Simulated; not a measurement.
Input (B2GP-PLYP/def2-TZVPD):

Input:
```yaml
crystal:
  periodic: [false, false, false]
  atoms:
    - {symbol: Ni, position_ang: [-0.00000000, -0.00000000, -0.79061630]}
    - {symbol: Cl, position_ang: [0.00000000, 0.00000000, 1.30219155]}
basis:
  gaussian:
    orbitals: def2-TZVPD
hamiltonian:
  xc: {name: B2GP-PLYP}
magnetization: {spin_polarized: true, initial_magnetization: 1}
correlation: {electrons: outside_noble_gas}
```

Output:

```
Functional definition: B2GP-PLYP
integrals: 0.06 GiB planned
725 factors; integrals over basis functions are off by at most 1.2e-3 eV
mean field: 0.46 GiB planned
mean field evaluation 1: about -53528.1440 eV, gradient 8.2e1 eV
mean field evaluation 2: about -53528.2275 eV, gradient 8.2e1 eV
mean field evaluation 4: about -53527.9625 eV, gradient 7.6e1 eV
mean field evaluation 8: about -53542.1644 eV, gradient 2.6e1 eV
mean field evaluation 16: about -53545.0236 eV, gradient 1.1e-1 eV
mean field evaluation 32: about -53545.0238 eV, gradient 1.4e-5 eV
mean field evaluation 64: about -53545.0341 eV, gradient 1.1e-1 eV
mean field evaluation 96: about -53545.0408 eV, gradient 1.2e0 eV
mean field evaluation 128: about -53424.3796 eV, gradient 1.2e2 eV
mean field -53545.04343881 eV, -1967.7440522423 hartree, gradient 6.2e-9 eV, S^2 0.754117; 7 other end points of the search recorded, 0 dependent functions left out
14 core orbitals not correlated
reference -53545.04353600 eV, -1967.7440558140 hartree; 9, 8 occupied and 71, 72 virtual orbitals, 725 factors
second order -16.97905178 eV of doubles, -0.00000000 eV of singles
Total energy: -53551.15599464 eV, -1967.9686845259 hartree
```

The spin state was set by rule; other spins were not relaxed.
